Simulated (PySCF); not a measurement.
**A survey of 29Si NMR shifts**

Method: GFN2-xTB structure, shieldings: GIAO PBE0/pcSseg-1, in PySCF (equivalent nuclei averaged, relativity neglected, one conformer, isolated molecule).

Shieldings were converted by a linear fit to measured shifts: 29Si: δ = 279.94 − 0.822σ (rms 8.9 ppm, 72 shifts, 25.8 ppm with the 6 outliers that the fit left out vs TMS, solution or neat liquid). Occasional misses reach two or three times the rms, and more in compound classes unlike the fitted ones.

**Question.** Give the 29Si shifts of `C[SiH2]S[Si@@H](F)[SiH2]SC`, `C1CCN([SiH]2CCC2)C1`, `C=C(C=O)[SiH2]C1CCCC1`.

**Answer.** 
```csv
compound,environment,δ (ppm)
[CH3:1][SiH2:2][S:3][Si@@H:4]([F:5])[SiH2:6][S:7][CH3:8],"Si4: silicon bonded to F, S, Si, H",11.9
[CH3:1][SiH2:2][S:3][Si@@H:4]([F:5])[SiH2:6][S:7][CH3:8],"Si2: silicon bonded to C, S, 2 H",-33.5
[CH3:1][SiH2:2][S:3][Si@@H:4]([F:5])[SiH2:6][S:7][CH3:8],"Si6: silicon bonded to S, Si, 2 H",-55.0
C1CCN([SiH]2CCC2)C1,"silicon bonded to 2 C, N, H, in a 4-membered ring",-16.3
C=C(C=O)[SiH2]C1CCCC1,"silicon bonded to 2 C, 2 H",-42.9
```

**Question.** Match the shifts -18.3, -26.8, -37.3, -62.5, -80.1 ppm to `C=C(C)[C@@H]1C[SiH2][C@@H]1C(C)=O`, `C#C[C@@](C)([SiH2]C)N(C)C`, `CS/C=C/[C@H]1OC[SiH2]C1=O`, `CO[Si@H]1CC[P@@H](=S)CC1`, `CS[C@@H]1CC([SiH2]C=O)=CO1`.

**Answer.** -18.3: CO[Si@H]1CC[P@@H](=S)CC1 (silicon bonded to 2 C, O, H, in a 6-membered ring); -26.8: C#C[C@@](C)([SiH2]C)N(C)C (silicon bonded to 2 C, 2 H); -37.3: C=C(C)[C@@H]1C[SiH2][C@@H]1C(C)=O (silicon bonded to 2 C, 2 H, in a 4-membered ring); -62.5: CS[C@@H]1CC([SiH2]C=O)=CO1 (silicon bonded to 2 C, 2 H); -80.1: CS/C=C/[C@H]1OC[SiH2]C1=O (silicon bonded to 2 C, 2 H, in a 5-membered ring).

Timing: 8 timed runs behind this (PBE0/pcSseg-1 NMR shielding; inputs of 19 to 24 atoms) needed 55 s to 4.4 min of wall time each (median 82 s), on one thread of various Arm Neoverse and Intel Xeon processors. The hosts were shared with other jobs, which can slow a run.
